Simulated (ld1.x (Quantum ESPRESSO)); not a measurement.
**Which change was made? (Np, TM)**

ld1.x (Quantum ESPRESSO) 7.5 input, shortened:

```
&input
   title='Np', zed=93., rel=1, dft='PBE', iswitch=3,
   config='[Rn] 5f4 6d1 7s0 7p0'
 /
 &inputp
   pseudotype=2, tm=.true., lloc=3,
   nlcc=.true., rcore=0.60
 /
4
6S  1  0   2.00   0.00  2.25  2.25  0.0
6P  2  1   6.00   0.00  1.90  1.90  0.0
6D  3  2   1.00   0.00  3.45  3.45  0.0
5F  4  3   4.00   0.00  1.20  1.20  0.0
 &test
   configts(1)='5f4 6s2 6p6 6d1 7s0 7p0'
 /
```

Cutoffs, loose and tight: the cutoffs (Ry, on a coarse ladder) from which the occupation-weighted sum of valence levels, in a spherical-Bessel basis at the reference potential, stays within 10 and 1 mRy of its value at 400 Ry. They do not see the model core or the augmentation charge, which bear on the density cutoff. Test errors are all-electron minus pseudo excitation energies from the reference, over the configurations 5f4 6s2 6p6 6d1 7s2 7p0; 5f4 6s2 6p6 6d1 7s1 7p0; 5f4 6s2 6p6 6d0 7s0 7p0; 5f3 6s2 6p6 6d2 7s1 7p0; 5f5 6s2 6p6 6d1 7s0 7p0; 5f4 6s2 6p6 6d2 7s1 7p0; 5f3 6s2 6p6 6d0 7s0 7p0; variants that change the core or the reference have their own tests. The largest error is taken over the tests solved by every variant that gives reliable tests at all, those not shown here included: 5f3 6s2 6p6 6d0 7s0 7p0; 5f4 6s2 6p6 6d0 7s0 7p0; 5f5 6s2 6p6 6d1 7s0 7p0.

The base gives: outcome: generated; cutoff, loose: 140 Ry; cutoff, tight: 160 Ry; bound ghosts: s, p, d; largest test error (meV): -71.

After one change the result is: outcome: generated; cutoff, loose: 200 Ry; cutoff, tight: 230 Ry; bound ghosts: s, p, d; largest test error (meV): -76. Which change was it?
A. all radii but the core radius scaled by about 0.81 (s 1.82, p 1.54, d 2.80, f 0.98 bohr)
B. all radii but the core radius scaled by about 1.39 (s 3.14, p 2.64, d 4.80, f 1.68 bohr)
C. all radii but the core radius scaled by about 1.09 (s 2.44, p 2.06, d 3.76, f 1.30 bohr)

A. The others give: all radii but the core radius scaled by about 1.39 (s 3.14, p 2.64, d 4.80, f 1.68 bohr) → outcome: generated; cutoff, loose: 100 Ry; cutoff, tight: 110 Ry; bound ghosts: s, p, d; largest test error (meV): +292 | all radii but the core radius scaled by about 1.09 (s 2.44, p 2.06, d 3.76, f 1.30 bohr) → outcome: generated; cutoff, loose: 120 Ry; cutoff, tight: 140 Ry; bound ghosts: s, p, d; largest test error (meV): -69.

Cost: 4 timed runs behind this needed 4 to 6 s of wall time each, on one thread (processor not recorded).
